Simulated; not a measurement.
`C[AsH]C[SiH3]` → `[SiH3]C[AsH2]` + `[CH2]` (triplet) at 700 K and 1 bar (formal loss of a carbene).

Gas-phase electronic energies from the program, PBE0-D4/def2-TZVP geometries. CCSD(T)/CBS adds triple-zeta CCSD(T) − MP2 to the extrapolated MP2 energy (def2 sets, frozen cores). This one scheme is used for every species. Triplets are unrestricted, without spin–orbit coupling. For As outer-core shells are correlated without core-valence functions, which leaves a few kJ/mol of doubt a bond. Scalar relativity is left out up to krypton. Each species was taken in one conformer, which may not be the lowest.

| species | CCSD(T)/CBS energy (Eh) | H − E (kJ/mol) | S (J/(mol·K)) |
| --- | --- | --- | --- |
| `C[AsH]C[SiH3]` | -2605.60300 | 344.3 | 505.9 |
| `[SiH3]C[AsH2]` | -2566.33655 | 248.6 | 434.2 |
| `[CH2]` (triplet) | -39.09499 | 70.4 | 226.8 |

H − E and S are ideal-gas, rigid-rotor, harmonic terms from PBE0-D4/def2-TZVP, for one conformer and one mirror image of each species, with the whole ground term of open shells counted as degenerate. 1 Eh = 2625.50 kJ/mol, R = 8.31446 J/(mol·K).

Task: By hand: ΔE, ΔH, ΔS and ΔG.

Result: ΔE = (-2566.33655) + (-39.09499) − (-2605.60300) = 0.17146 Eh = 450.2 kJ/mol. Δ(H − E) = 248.6 + 70.4 − 344.3 = -25.3, so ΔH = 424.9 kJ/mol. ΔS = 434.2 + 226.8 − 505.9 = 155.1 J/(mol·K). ΔG = 424.9 − 700 × (155.1)/1000 = 316.3 kJ/mol.

Task: By hand: the equilibrium constant, and the temperature at which ΔG would vanish if ΔH and ΔS stayed fixed.

Result: log₁₀ K = −ΔG/(RT ln 10) = -23.6. ΔG = 0 at ΔH/ΔS = 2740 K, far beyond where these terms or the molecules hold.

The number of gas molecules changes by +1, which sets the sign of ΔS. A doubt of 5 kJ/mol in ΔE shifts log₁₀ K by 0.4 here. Other conformers and mirror images would add mixing entropy, several J/(mol·K) or more a flexible species. Modes under 60 cm⁻¹, often nearly free rotors, make the harmonic entropy too high. A triplet takes part, so the spin changes. These are equilibria of isolated gas molecules and say nothing of rates. Largest T1 diagnostic: 0.011 (customary marks: 0.02 for closed shells, 0.045 for open ones).

Wall-clock times of runs on species here (3 to 13 atoms): PBE0-D4/def2-TZVP relaxation (3 runs), 2.4 to 64 s each; PBE0-D4/def2-TZVP vibrational analysis (3 runs), 1.9 s to 3.7 min each. They ran on 2 to 4 threads of various AMD EPYC and Arm Neoverse processors. The hosts were shared, and the program was a development build.
